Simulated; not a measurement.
Values are calculated unless marked as measured or tabulated.
Neutral flerovium, 114 electrons, occupied as [Rn] 5f14 6d10 7s2 7p2 (a chosen configuration; the ground configuration is not known).

Code: a radial shooting solver on a logarithmic mesh with Libxc functionals. Model: Dirac Kohn-Sham, LDA (Slater exchange, Perdew-Zunger correlation), spin-unpolarised, spherical densities, finite nucleus; open shells fill j = l - 1/2 first; Fermi nuclear charge, rms radius 6.1 fm (estimated from 0.836 A^(1/3) + 0.57 fm).

Energy parts (eV):
part                       energy
total                 -1353008.90
kinetic                1971252.34
electron-nucleus      -3784617.02
Hartree                 479550.44
exchange-correlation    -19194.67

Orbitals (lengths in bohr, moments of r in powers of bohr; <r^-3> diverges for s and p1/2; r(90%) holds 90 % of the orbital's charge):
[
 {"orbital": "1s1/2", "occ.": "2", "eigenvalue (eV)": "-200774.3", "<1/r>": "194.6", "<r^4>": "5.579e-08", "r(90%)": "0.0182", "<r^-3>": "-", "small-component weight": "2.15e-01"},
 {"orbital": "2s1/2", "occ.": "2", "eigenvalue (eV)": "-41153.53", "<1/r>": "52.52", "<r^4>": "6.588e-06", "r(90%)": "0.0631", "<r^-3>": "-", "small-component weight": "5.34e-02"},
 {"orbital": "2p1/2", "occ.": "2", "eigenvalue (eV)": "-40213.57", "<1/r>": "53.58", "<r^4>": "3.364e-06", "r(90%)": "0.0529", "<r^-3>": "-", "small-component weight": "5.43e-02"},
 {"orbital": "2p3/2", "occ.": "4", "eigenvalue (eV)": "-28213.89", "<1/r>": "29.37", "<r^4>": "0.00001082", "r(90%)": "0.0713", "<r^-3>": "79410", "small-component weight": "4.03e-02"},
 {"orbital": "3s1/2", "occ.": "2", "eigenvalue (eV)": "-11070.30", "<1/r>": "18.28", "<r^4>": "0.0002389", "r(90%)": "0.154", "<r^-3>": "-", "small-component weight": "1.88e-02"},
 {"orbital": "3p1/2", "occ.": "2", "eigenvalue (eV)": "-10585.57", "<1/r>": "18.44", "<r^4>": "0.0001903", "r(90%)": "0.146", "<r^-3>": "-", "small-component weight": "1.90e-02"},
 {"orbital": "3p3/2", "occ.": "4", "eigenvalue (eV)": "-7675.902", "<1/r>": "12.00", "<r^4>": "0.0004405", "r(90%)": "0.180", "<r^-3>": "21770", "small-component weight": "1.48e-02"},
 {"orbital": "3d3/2", "occ.": "4", "eigenvalue (eV)": "-6890.158", "<1/r>": "11.90", "<r^4>": "0.0002637", "r(90%)": "0.159", "<r^-3>": "3953", "small-component weight": "1.47e-02"},
 {"orbital": "3d5/2", "occ.": "6", "eigenvalue (eV)": "-6404.428", "<1/r>": "10.98", "<r^4>": "0.0003247", "r(90%)": "0.167", "<r^-3>": "2585", "small-component weight": "1.38e-02"},
 {"orbital": "4s1/2", "occ.": "2", "eigenvalue (eV)": "-3187.590", "<1/r>": "7.749", "<r^4>": "0.004480", "r(90%)": "0.319", "<r^-3>": "-", "small-component weight": "7.37e-03"},
 {"orbital": "4p1/2", "occ.": "2", "eigenvalue (eV)": "-2944.919", "<1/r>": "7.708", "<r^4>": "0.004269", "r(90%)": "0.316", "<r^-3>": "-", "small-component weight": "7.32e-03"},
 {"orbital": "4p3/2", "occ.": "4", "eigenvalue (eV)": "-2110.974", "<1/r>": "5.518", "<r^4>": "0.008760", "r(90%)": "0.377", "<r^-3>": "6433", "small-component weight": "5.70e-03"},
 {"orbital": "4d3/2", "occ.": "4", "eigenvalue (eV)": "-1727.561", "<1/r>": "5.353", "<r^4>": "0.008230", "r(90%)": "0.373", "<r^-3>": "1148", "small-component weight": "5.47e-03"},
 {"orbital": "4d5/2", "occ.": "6", "eigenvalue (eV)": "-1595.594", "<1/r>": "5.024", "<r^4>": "0.009746", "r(90%)": "0.389", "<r^-3>": "722.0", "small-component weight": "5.15e-03"},
 {"orbital": "4f5/2", "occ.": "6", "eigenvalue (eV)": "-1092.711", "<1/r>": "4.815", "<r^4>": "0.007848", "r(90%)": "0.370", "<r^-3>": "197.7", "small-component weight": "4.79e-03"},
 {"orbital": "4f7/2", "occ.": "8", "eigenvalue (eV)": "-1053.644", "<1/r>": "4.693", "<r^4>": "0.008487", "r(90%)": "0.377", "<r^-3>": "178.3", "small-component weight": "4.66e-03"},
 {"orbital": "5s1/2", "occ.": "2", "eigenvalue (eV)": "-840.7428", "<1/r>": "3.587", "<r^4>": "0.06388", "r(90%)": "0.616", "<r^-3>": "-", "small-component weight": "2.83e-03"},
 {"orbital": "5p1/2", "occ.": "2", "eigenvalue (eV)": "-730.2413", "<1/r>": "3.495", "<r^4>": "0.06887", "r(90%)": "0.629", "<r^-3>": "-", "small-component weight": "2.73e-03"},
 {"orbital": "5p3/2", "occ.": "4", "eigenvalue (eV)": "-487.3380", "<1/r>": "2.644", "<r^4>": "0.1401", "r(90%)": "0.751", "<r^-3>": "1866", "small-component weight": "2.07e-03"},
 {"orbital": "5d3/2", "occ.": "4", "eigenvalue (eV)": "-325.0143", "<1/r>": "2.444", "<r^4>": "0.1820", "r(90%)": "0.804", "<r^-3>": "302.7", "small-component weight": "1.82e-03"},
 {"orbital": "5d5/2", "occ.": "6", "eigenvalue (eV)": "-291.0951", "<1/r>": "2.307", "<r^4>": "0.2174", "r(90%)": "0.840", "<r^-3>": "186.1", "small-component weight": "1.69e-03"},
 {"orbital": "6s1/2", "occ.": "2", "eigenvalue (eV)": "-158.4154", "<1/r>": "1.606", "<r^4>": "1.065", "r(90%)": "1.24", "<r^-3>": "-", "small-component weight": "8.65e-04"},
 {"orbital": "6p1/2", "occ.": "2", "eigenvalue (eV)": "-117.3706", "<1/r>": "1.499", "<r^4>": "1.384", "r(90%)": "1.33", "<r^-3>": "-", "small-component weight": "7.71e-04"},
 {"orbital": "5f5/2", "occ.": "6", "eigenvalue (eV)": "-98.5090", "<1/r>": "1.949", "<r^4>": "0.4356", "r(90%)": "1.000", "<r^-3>": "38.65", "small-component weight": "1.26e-03"},
 {"orbital": "5f7/2", "occ.": "8", "eigenvalue (eV)": "-91.1218", "<1/r>": "1.898", "<r^4>": "0.4804", "r(90%)": "1.02", "<r^-3>": "34.24", "small-component weight": "1.21e-03"},
 {"orbital": "6p3/2", "occ.": "4", "eigenvalue (eV)": "-64.5458", "<1/r>": "1.133", "<r^4>": "3.372", "r(90%)": "1.66", "<r^-3>": "379.6", "small-component weight": "5.11e-04"},
 {"orbital": "6d3/2", "occ.": "4", "eigenvalue (eV)": "-17.2810", "<1/r>": "0.8734", "<r^4>": "11.13", "r(90%)": "2.23", "<r^-3>": "40.26", "small-component weight": "3.10e-04"},
 {"orbital": "7s1/2", "occ.": "2", "eigenvalue (eV)": "-13.4228", "<1/r>": "0.5850", "<r^4>": "47.82", "r(90%)": "3.23", "<r^-3>": "-", "small-component weight": "1.37e-04"},
 {"orbital": "6d5/2", "occ.": "6", "eigenvalue (eV)": "-12.9816", "<1/r>": "0.8037", "<r^4>": "15.96", "r(90%)": "2.44", "<r^-3>": "22.73", "small-component weight": "2.65e-04"},
 {"orbital": "7p1/2", "occ.": "2", "eigenvalue (eV)": "-5.1841", "<1/r>": "0.4590", "<r^4>": "143.9", "r(90%)": "4.25", "<r^-3>": "-", "small-component weight": "8.14e-05"},
 {"orbital": "7p3/2", "occ.": "0", "eigenvalue (eV)": "-1.5772", "<1/r>": "0.2983", "<r^4>": "851.9", "r(90%)": "6.60", "<r^-3>": "18.90", "small-component weight": "3.16e-05"}
]

The highest occupied level is 7p1/2 at -5.184 eV. The density falls to 0.001 e/bohr^3 at r = 4.46 bohr.

Run time: the run behind this needed 0.31 s of wall time on one thread (processor not recorded).
